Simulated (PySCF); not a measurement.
# Reading a saddle point

A first-order saddle point of CH₄BClO, closed shell, PBE0-D4/def2-TZVP, with one imaginary mode of 1413i cm⁻¹:

```csv
atom,x (Å),y (Å),z (Å)
B1,0.0567,0.4950,0.4394
O2,-0.3626,-0.8844,0.9991
C3,0.3238,0.2658,-0.9623
H4,0.2187,-1.0093,0.0115
Cl5,0.3876,1.7237,1.6325
H6,-1.3116,-1.0690,1.0000
H7,0.9930,0.8731,-1.5598
H8,-0.3056,-0.3949,-1.5605
```

PySCF 2.14 with density fitting (its default auxiliary sets; JK sets also for MP2 and CCSD(T)); basis: def2-TZVPP and def2-QZVPP; cores frozen in the correlated methods. Extrapolation: Hartree–Fock as exp(−7.88 √X), correlation as X^−2.97.

Which contacts change along the imaginary mode, and what lies on either side? (Judge from chemistry; the calculation decides.)

By the calculation: The step is CH₄BClO ([CH3][B]([OH])[Cl]) → CH₂BCl ([CH2][B][Cl]) + H₂O (still joined by a long B–O bond), with the molecules in contact on both sides. Shortening one way: O2–H4; lengthening the same way: B1–O2, C3–H4.
```json
{"pair": "O2–H4", "one side (Å)": "3.29", "saddle (Å)": "1.15", "other side (Å)": "0.97"}
{"pair": "B1–O2", "one side (Å)": "1.35", "saddle (Å)": "1.55", "other side (Å)": "1.59"}
{"pair": "C3–H4", "one side (Å)": "1.09", "saddle (Å)": "1.61", "other side (Å)": "2.57"}
```

Which side is lower, and how far does the saddle lie above each? (An estimate is asked for; the value comes from the calculation.)

The calculation gives: The side with B1–O2, C3–H4 short is lower by 289.1 kJ/mol; the saddle lies 356.9 kJ/mol above it and 67.8 kJ/mol above the other (CCSD(T) at an estimated basis limit (MP2 extrapolated from triple and quadruple zeta, plus CCSD(T) − MP2 in triple zeta); electronic energies).

T1 diagnostic: at most 0.013.

Labels in which every atom is bracketed show which atoms are joined, not bond orders.

For scale, one of the runs: CCSD(T)/def2-TZVPP, 191 basis functions, launched by `OMP_NUM_THREADS=4 python run.py`. The run took 2.8 min on 4 CPU threads of an INTEL XEON PLATINUM 8581C (shared host), with 2.2 GiB of host memory at its peak.

Hardware used for the timed runs behind this: 4 threads of Intel Xeon Platinum 8581C. The machines were shared with other jobs.
